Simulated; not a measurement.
Saddle point of CH6ClNSi, singlet (CH₆ClNSi ([CH3][NH][SiH2][Cl]) → CH₄ClNSi ([CH3][N][SiH][Cl]) + H₂; bonds formed: H2–H5; bonds broken: Si1–H2, N3–H5), PBE0-D4/def2-TZVP structure:

```
10
angstrom
Si 0.9291 -0.6699 -0.5303
H -0.0156 -1.0527 -1.9659
N -0.3365 0.0960 0.0568
C -0.8759 0.8588 1.1338
H -0.5355 -0.6237 -1.3737
H 1.3811 -2.0520 -0.2353
Cl 2.5767 0.2034 -1.3837
H -0.8338 0.3322 2.0956
H -0.3606 1.8187 1.2602
H -1.9291 1.0892 0.9427
```

Energies are electronic, without zero-point energy. Barriers and step energies count from the start structure reached by relaxing down the imaginary mode; all methods use the PBE0-D4 structures, on which another method's saddle can fall below an end. Computed with an electronic-structure code (basis: def2-TZVPP, with def2-QZVPP for the basis limit); correlated methods freeze the cores. B3LYP uses VWN-RPA correlation. Extrapolation: Hartree–Fock as exp(−7.88 √X), correlation as X^−2.97.

```
      method  barrier (kcal/mol)  step energy (kcal/mol)
       SPW92               71.11                   57.72
      PBE-D4                   ?                   51.79
     BLYP-D4               75.31                   48.35
   r2SCAN-D4               77.59                   55.37
      B97M-V               79.41                   55.98
     PBE0-D4               79.59                   58.52
    B3LYP-D4                   ?                   54.45
  r2SCAN0-D4                   ?                   60.18
    BHLYP-D4               87.35                   61.69
CAM-B3LYP-D4               83.23                   58.78
     wB97X-V               84.15                   60.55
     wB97M-V               82.32                   58.19
      B2PLYP               80.89                   54.94
    PBE-QIDH               82.78                   60.78
  RPA on PBE               82.28                   54.92
          HF               97.47                   66.49
         MP2               80.85                   55.67
        CCSD               85.88                   59.49
     CCSD(T)               82.98                   56.88
```

Task: Fill in the withheld barriers. (An estimate is asked for; the value comes from the calculation.)

Result: The calculation gives: B3LYP-D4 80.27; PBE-D4 73.31; r2SCAN0-D4 81.91 kcal/mol. Each is the energy of the saddle less that of the start structure, by the same method.

For comparison, the barrier by CCSD(T) at an estimated basis limit (MP2 extrapolated from triple and quadruple zeta, plus CCSD(T) − MP2 in triple zeta) is 82.16 kcal/mol.

The T1 diagnostic stays at or below 0.016.

Labels in which every atom is bracketed show which atoms are joined, not bond orders.

For scale, one of the runs: CCSD(T)/def2-TZVPP, 230 basis functions, launched by `dft run in.yaml --threads 4 --pin off --events-out ev --progress --plain --max-ram 9574MiB`. The run took 23 s on 4 CPU threads of an Intel Xeon 6975P-C (shared host), with 4.2 GiB of host memory at its peak.
